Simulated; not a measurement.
Cm21+, configuration [Xe] 4f14 5d7.

Calculated with a radial shooting solver on a logarithmic mesh with Libxc functionals: scalar-relativistic Kohn-Sham, SCAN, spin-polarised, spherical densities, finite nucleus; open shells are filled with parallel spins first (spin-orbit coupling, left out, can overturn this in heavy ions); meta-GGA in the generalised Kohn-Sham scheme; Fermi nuclear charge, rms radius 5.8153 fm.

Energy parts (eV):
total: -845020.70
kinetic: 1012013.55
electron-nucleus: -2119551.87
Hartree: 275931.72
exchange-correlation: -13414.11

Orbitals (lengths in bohr, moments of r in powers of bohr):
\begin{tabular}{lrrrr}
orbital & occ. & eigenvalue (eV) & <r^4> & <r^2> \\ \hline
1s up & 1 & -129311.6 & 1.558e-07 & 0.0002317 \\
1s down & 1 & -129311.5 & 1.558e-07 & 0.0002317 \\
2s up & 1 & -25005.57 & 0.00002085 & 0.003438 \\
2s down & 1 & -25004.96 & 0.00002085 & 0.003438 \\
2p up & 3 & -20543.59 & 0.00001985 & 0.003148 \\
2p down & 3 & -20542.94 & 0.00001985 & 0.003148 \\
3s up & 1 & -6768.688 & 0.0007315 & 0.02200 \\
3s down & 1 & -6768.372 & 0.0007313 & 0.02200 \\
3p up & 3 & -5537.687 & 0.0009026 & 0.02401 \\
3p down & 3 & -5537.287 & 0.0009023 & 0.02401 \\
3d up & 5 & -4534.716 & 0.0007025 & 0.02009 \\
3d down & 5 & -4534.058 & 0.0007024 & 0.02009 \\
4s up & 1 & -2117.570 & 0.01431 & 0.1002 \\
4s down & 1 & -2116.496 & 0.01430 & 0.1002 \\
4p up & 3 & -1713.398 & 0.02017 & 0.1179 \\
4p down & 3 & -1712.471 & 0.02013 & 0.1178 \\
4d up & 5 & -1329.120 & 0.02484 & 0.1276 \\
4d down & 5 & -1328.003 & 0.02474 & 0.1274 \\
4f up & 7 & -933.3141 & 0.02584 & 0.1222 \\
4f down & 7 & -932.0967 & 0.02564 & 0.1218 \\
5s up & 1 & -819.5999 & 0.2198 & 0.4005 \\
5s down & 1 & -814.3283 & 0.2183 & 0.3989 \\
5p up & 3 & -685.5497 & 0.3295 & 0.4892 \\
5p down & 3 & -679.7849 & 0.3288 & 0.4882 \\
5d up & 5 & -545.6037 & 0.5031 & 0.5987 \\
5d down & 2 & -539.9024 & 0.5057 & 0.5995 \\
\end{tabular}

The highest occupied level is 5d down at -539.90 eV. For comparison, the ionisation energy in NIST's Atomic Spectra Database is 550 eV (theoretical). In exact Kohn-Sham theory the highest level is minus the ionisation energy, but local and semilocal functionals leave it too shallow, through self-interaction and a potential that decays too fast; potentials with the right tail come closer. The electron density at the nucleus is 9.644e+06 e/bohr^3 (large components only). The spin density at the nucleus is -66.5 e/bohr^3 (1s -4.8, 2s -6.1, 3s 0.1, 4s 45.6, 5s -101.2). Summed over all electrons, <r^2> = 12.23 bohr^2, which gives a Langevin (diamagnetic) susceptibility term of -9.69 x 10^-6 cm^3/mol. The density falls to 0.001 e/bohr^3 at r = 1.71 bohr.

Run time: the run behind this took 0.27 s of wall time on one thread (processor not recorded).
